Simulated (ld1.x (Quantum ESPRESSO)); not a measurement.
# Scattering properties, TM semilocal potential for erbium (Er)

erbium (Er), norm-conserving Troullier–Martins (semilocal form), made with ld1.x (Quantum ESPRESSO) 7.5 (PBEsol, scalar-relativistic). Core [Kr] 4d10, reference 4f12 5s2 5p6 5d0 6s1 6p1. Waves: 5p (bound): rc 1.90 bohr; 5d (bound, empty): rc 2.35 bohr; 4f (bound): rc 0.95 bohr; 5s (bound): rc 1.45 bohr. Local part: the s channel. Core correction: Bessel-smoothed model core inside 0.80 bohr.

Occupied shells without a wave of their own: 6p, 6s. They enter only through the test configuration that unscreens the potential, and ld1.x also counts them in the model core charge.

The phase is arctan(r·u′/u) with u = r·R(r), unwrapped; energies in Ry, scanned from -6 to 5 Ry. A pole is an energy at which the radial function vanishes at the test radius. The pseudo phase is shifted by a multiple of π to meet the all-electron one at the reference energy, and phase errors are pseudo minus all-electron; the curves can meet again beyond the range given. Levels narrower than the energy grid can be missing from the lists of poles.

For each channel, where are the poles, and over which energies does the pseudopotential scatter like the atom?

```
channel  radius (bohr)  reference energy (Ry)  poles, all-electron  poles, pseudo  unbroken range about the reference energy with phases within 0.05 rad  phase error 1 Ry above the reference energy (rad)
      s           2.55                  -3.93          -3.82, 3.90    -3.82, 3.49                                                             below -0.2                                             -0.001
      p           2.55                  -2.06                -1.74    -1.74, 4.96                                                              below 0.8                                             -0.002
      d           2.55                  -0.15                 1.13           1.13                                                              below 3.6                                             -0.001
      f           2.55                  -0.35          -0.29, 4.63    -0.29, 4.72                                                        the whole range                                             +0.001
```

A Bessel basis up to 400 Ry misses an occupied level by 0.03 Ry, so cutoffs and ghosts were not judged. ld1.x takes every shell without a wave as core, so the model core holds the 6p, 6s electrons as well and exchange and correlation see them twice. This cancels in the reference configuration, but the file is broken for other ones, and its errors say nothing about a proper core correction.

Phases in the d channel:

| E (Ry) | all-electron | pseudo |
| --- | --- | --- |
| -6.00 | 1.406 | 1.406 |
| -5.74 | 1.403 | 1.402 |
| -5.48 | 1.398 | 1.398 |
| -5.22 | 1.394 | 1.393 |
| -4.96 | 1.389 | 1.389 |
| -4.70 | 1.383 | 1.383 |
| -4.44 | 1.377 | 1.377 |
| -4.18 | 1.370 | 1.370 |
| -3.92 | 1.363 | 1.363 |
| -3.66 | 1.355 | 1.355 |
| -3.40 | 1.345 | 1.345 |
| -3.14 | 1.335 | 1.334 |
| -2.88 | 1.322 | 1.322 |
| -2.62 | 1.307 | 1.307 |
| -2.36 | 1.289 | 1.289 |
| -2.10 | 1.267 | 1.267 |
| -1.84 | 1.239 | 1.239 |
| -1.58 | 1.202 | 1.202 |
| -1.32 | 1.149 | 1.149 |
| -1.06 | 1.070 | 1.070 |
| -0.80 | 0.935 | 0.935 |
| -0.54 | 0.667 | 0.666 |
| -0.28 | 0.069 | 0.069 |
| -0.02 | -0.730 | -0.730 |
| 0.24 | -1.163 | -1.163 |
| 0.50 | -1.363 | -1.364 |
| 0.76 | -1.474 | -1.475 |
| 1.02 | -1.546 | -1.547 |
| 1.28 | -1.599 | -1.600 |
| 1.54 | -1.642 | -1.644 |
| 1.80 | -1.681 | -1.683 |
| 2.06 | -1.718 | -1.721 |
| 2.32 | -1.756 | -1.761 |
| 2.58 | -1.799 | -1.806 |
| 2.84 | -1.849 | -1.860 |
| 3.10 | -1.914 | -1.930 |
| 3.36 | -2.003 | -2.030 |
| 3.62 | -2.137 | -2.186 |
| 3.88 | -2.359 | -2.455 |
| 4.14 | -2.747 | -2.928 |
| 4.40 | -3.315 | -3.527 |
| 4.66 | -3.812 | -3.957 |
| 4.92 | -4.108 | -4.198 |

Cost: the calculation behind this needed 4 s on one thread (processor not recorded).
